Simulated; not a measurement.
Polarisabilities and homonuclear dispersion coefficients (atomic units). Method: non-relativistic Kohn-Sham, LDA (Slater exchange, Perdew-Wang correlation), spin-polarised, spherical densities, point nucleus; open shells are filled with parallel spins first (spin-orbit coupling, left out, can overturn this in heavy ions); computed with a radial shooting solver on a logarithmic mesh with Libxc functionals. Response by self-consistent Sternheimer equations with the Hartree and adiabatic LDA kernel. For heavy and open-shell atoms this level of theory can miss by tens of per cent. "Uncoupled" leaves out the induced potential. Quadrupole and octupole values are given only where no p, d or f shell is open. The Sternheimer factor gamma scales a distant field gradient at the nucleus by 1 - gamma.

| species | configuration | alpha1 (bohr^3) | alpha1, uncoupled | alpha2 (bohr^5) | alpha3 (bohr^7) | C6 | C8 | Sternheimer gamma | recommended alpha1 |
|---|---|---|---|---|---|---|---|---|---|
| Ar+ | [Ne] 3s2 3p5 | 7.097 | 11.11 | - | - | 32.08 | - | - | - |
| Ga+ | [Ar] 3d10 4s2 | 17.69 | 31.55 | 80.03 | 667.9 | 89.40 | 2407 | -7.09 | - |
| Sc2+ | [Ar] 3d1 | 4.944 | 6.486 | - | - | 14.68 | - | - | - |
| Li | [He] 2s1 | 143.7 | 165.6 | 1716 | 46520 | 1143 | 89220 | 0.834 | 164.113 +/- 0.0005 |
| Te | [Kr] 4d10 5s2 5p4 | 40.81 | 65.65 | - | - | 451.9 | - | - | 38 +/- 4 |

Recommended values: Schwerdtfeger and Nagle, table of static dipole polarisabilities (2023 update), measured or computed.

Beside tabulated values, note that relativity, absent from the non-relativistic runs, is large for the heavy elements.

Time and hardware: 5 timed runs behind this took 0.15 to 3.9 s of wall time each (median 0.79 s), on one thread (processor not recorded).
